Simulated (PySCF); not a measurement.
Al(H)3(NH3) (AlH6N), SMILES N.[AlH3] (of its parts, which are bonded in the computed structure), neutral, multiplicity 1.

Geometry optimised at PBE0-D3(BJ)/def2-TZVP.

All values below come from TDDFT-M06-2X/def2-SVPD (PySCF).

Vertical excitations; the highest root listed may be one member of a degenerate set.  State labels are in the subgroup Cs.

Computed lowest excited states:
| state | symmetry | energy (eV) | λ (nm) | f | main pairs |
|---|---|---|---|---|---|
| S1 | A' | 6.11 | 203 | 0.022 | HOMO−1→LUMO (degenerate set) |
| S2 | A" | 6.11 | 203 | 0.022 | HOMO→LUMO (degenerate set) |
| S3 | A' | 7.32 | 169 | 0.037 | HOMO−1→LUMO+1 (degenerate set) |
| S4 | A" | 7.32 | 169 | 0.036 | HOMO→LUMO+1 (degenerate set) |
| S5 | A" | 7.47 | 166 | 0.000 | HOMO→LUMO+2 39 %, HOMO−1→LUMO+3 39 %, HOMO→LUMO+6 9 %, HOMO−1→LUMO+5 9 % |
| S6 | A" | 8.01 | 155 | 0.009 | HOMO→LUMO+2, HOMO−1→LUMO+3, HOMO→LUMO+4, HOMO→LUMO+1 (degenerate set) |
| S7 | A' | 8.01 | 155 | 0.009 | HOMO−1→LUMO+2, HOMO→LUMO+3, HOMO−1→LUMO+4, HOMO−1→LUMO+1 (degenerate set) |
| S8 | A' | 8.04 | 154 | 0.055 | HOMO→LUMO+3 37 %, HOMO−1→LUMO+2 36 %, HOMO−2→LUMO 18 % |
| S9 | A" | 8.22 | 151 | 0.331 | HOMO→LUMO+4, HOMO−1→LUMO+3, HOMO→LUMO+2 (degenerate set) |
| S10 | A' | 8.22 | 151 | 0.331 | HOMO−1→LUMO+4, HOMO−1→LUMO+2, HOMO→LUMO+3 (degenerate set) |
| T1 | A" | 5.92 | 209 | 0 | HOMO→LUMO (degenerate set) |
| T2 | A' | 5.92 | 209 | 0 | HOMO−1→LUMO (degenerate set) |
| T3 | A" | 7.06 | 176 | 0 | HOMO→LUMO+1, HOMO→LUMO, HOMO→LUMO+4 (degenerate set) |
| T4 | A' | 7.06 | 176 | 0 | HOMO−1→LUMO+1, HOMO−1→LUMO, HOMO−1→LUMO+4 (degenerate set) |
Triplets are in the Tamm–Dancoff approximation, which puts them higher than full response would, so one can lie above its singlet here.
